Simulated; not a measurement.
Reactions of `N=C([SiH3])CCl`.

Gas-phase electronic energies from the program, PBE0-D4/def2-TZVP geometries. CCSD(T)/CBS is the MP2 limit (def2-TZVPP, def2-QZVPP) plus CCSD(T) − MP2 in def2-TZVPP, frozen cores. This one scheme is used for every species, atoms too. Functionals use def2-TZVPP. Open shells (•) are unrestricted, without spin–orbit coupling. Spin–orbit coupling would lower the free atoms: a little for C, Cl, Si. Elements past krypton have def2 core potentials. Bonds to Mg, Te are less sure, by a few kJ/mol each and by 10 to 20 or more in all where they break to atoms, as the def2 sets lack core-valence functions. Each species was taken in one conformer, which may not be the lowest.

```csv
reaction,r2SCAN-D4 (eV),B2PLYP (eV),ωB97M-V (eV),MP2/CBS(def2) (eV),CCSD(T)/CBS(def2) (eV)
`N=C([SiH3])CCl` + `[OH][MgH]` → `[MgH][O][SiH3]` + `N=CCCl`,-1.37,-1.44,-1.37,-1.39,-1.39
`N=C([SiH3])CCl` + `CNCS` → `CNCS[SiH3]` + `N=CCCl`,-0.90,-0.83,-0.81,-0.86,-0.82
`N=C([SiH3])CCl` + H–F → `N=C(F)CCl` + SiH₄,0.06,0.12,0.11,0.39,0.30
`N=C([SiH3])CCl` → 2 C• + Cl• + 6 H• + N• + Si•,40.09,39.60,40.25,40.59,40.05
`N=C([SiH3])CCl` + H₂ → `CC(=N)[SiH3]` + HCl,-0.85,-0.92,-0.88,-0.82,-0.88
`N=C([SiH3])CCl` + `CC[TeH]` → `CC[Te][SiH3]` + `N=CCCl`,-0.75,-0.73,-0.72,-0.82,-0.76
`N=C([SiH3])CCl` → `N=CCCl` + `[SiH2]`,2.52,2.26,2.26,2.53,2.32
```

Largest T1 diagnostic: 0.014, for `[SiH2]`.

Wall times of runs on species here (2 to 14 atoms): CCSD(T)/def2-QZVPP single point (6 runs), 0.15 to 12 s each; CCSD(T)/def2-TZVPP single point (15 runs), 0.1 s to 7.9 min each. They ran on 2 to 4 threads of various AMD EPYC, Arm Neoverse and Intel Xeon processors (where recorded). Some hosts were shared with other jobs. The program was a development build.
